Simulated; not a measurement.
Zr4+, 36 electrons, occupied as [Ar] 3d10 4p6 4d2 (not the ground configuration).

Calculated with a radial shooting solver on a logarithmic mesh with Libxc functionals: Dirac Kohn-Sham, LDA (Slater exchange, VWN5 correlation), spin-unpolarised, spherical densities, point nucleus; open shells fill j = l - 1/2 first.

Energy parts (eV):
part                       energy
total                  -97636.501
kinetic                100866.696
electron-nucleus      -233961.735
Hartree                 38410.158
exchange-correlation    -2951.621

Orbitals (lengths in bohr, moments of r in powers of bohr; r(max) is where P^2 peaks):
orbital  occ.  eigenvalue (eV)   r(max)
1s1/2       2        -17844.80  0.02417
2s1/2       2        -2517.556   0.1372
2p1/2       2        -2310.806   0.1070
2p3/2       4        -2225.074   0.1106
3s1/2       2        -455.0701   0.4087
3p1/2       2        -378.0198   0.3962
3p3/2       4        -364.3179   0.4054
3d3/2       4        -227.8870   0.3448
3d5/2       6        -225.3761   0.3475
4s1/2       0        -100.8075    1.058
4p1/2       2         -78.9387    1.128
4p3/2       4         -76.8653    1.151
4d3/2       2         -44.0974    1.390
4d5/2       0         -43.8461    1.398
5p1/2       0         -28.7301    2.750
5p3/2       0         -28.2656    2.794

The highest occupied level is 4d3/2 at -44.097 eV. The configuration is held as typed, so some empty levels lie below it. Summed over all electrons, <r^2> = 22.10 bohr^2, which gives a Langevin (diamagnetic) susceptibility term of -17.5 x 10^-6 cm^3/mol. The density falls to 0.001 e/bohr^3 at r = 3.17 bohr.

The calculation behind this took 0.16 s of wall time on one thread (processor not recorded).
